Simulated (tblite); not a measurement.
Task: Give a GFN2-xTB geometry of InChI=1S/C5H12OSSi2/c1-3-4-9(6)7-5-8-2/h6,9H,5,8H2,1-2H3/t9-/m0/s1.

Result: 
```
atom  x, y, z in Å
C1    -4.1020   -0.8928    0.4951
C2    -3.0698    0.0379    0.1005
C3    -2.2332    0.8372   -0.2391
Si4   -0.8395    1.9495   -0.7192
O5    -1.1171    3.5121   -0.3924
S6     0.8734    1.3090    0.4215
C7     0.8898   -0.4550   -0.0523
Si8    2.2634   -1.3712    0.9000
C9     3.9397   -0.5971    0.4742
H10   -4.7269   -1.1399   -0.3632
H11   -4.7259   -0.4494    1.2711
H12   -3.6528   -1.8081    0.8814
H13   -0.5582    1.9077   -2.1447
H14   -0.9335    3.8810    0.4672
H15   -0.0951   -0.8588    0.1726
H16    1.0387   -0.5024   -1.1295
H17    1.9858   -1.2631    2.3350
H18    2.2007   -2.7778    0.4743
H19    3.9563    0.4534    0.7514
H20    4.7481   -1.0957    1.0000
H21    4.1493   -0.6596   -0.5905
```

Any rigid rotation of these coordinates is as good. Atoms count from 1 in this order. The C–C distances run from 1.206 Å (C2≡C3, drawn triple) to 1.445 Å (C1–C2, drawn single), a spread of 0.239 Å. Of the pairs four or more bonds apart, C3···H15 is among the closest relative to their van der Waals radii: 2.76 Å, 95 % of the sum of Bondi's values. Si4 (oxygen-bound silicon) is distorted tetrahedral (angles from 105.0° to 113.5°). Si8 (SiH2 silicon) is tetrahedral (angles from 106.5° to 111.3°).

Bonds between heavy atoms (Å): C1–C2 1.445, C2≡C3 1.206, C3–Si4 1.847, Si4–O5 1.620, Si4–S6 2.155, S6–C7 1.827, C7–Si8 1.906, Si8–C9 1.895.

Structure optimised with GFN2-xTB, isolated species.

Point group: C1 (no symmetry element, even within 0.4 Å). Its GFN2-xTB frequencies are all real (lowest 17 cm⁻¹). The numbers are those of one conformer (C3–Si4–O5–H 85°, C3–Si4–S6–C7 54°, Si4–S6–C7–Si8 -176°, S6–C7–Si8–C9 -60°). 3 starts were optimised and ended at 0.00, 1.37 and 1.98 kcal/mol (GFN2-xTB); the lowest of these is shown.

The numbers are calculated, not measured.

Wall time of the runs with 21 atoms in the input: GFN2-xTB harmonic vibrations run, 1.2 s; GFN2-xTB geometry optimisation, 1.5 s. They ran on one thread of Arm Neoverse V1. Each time covers all that its run computed. The hosts were shared with other jobs, which can slow a run.
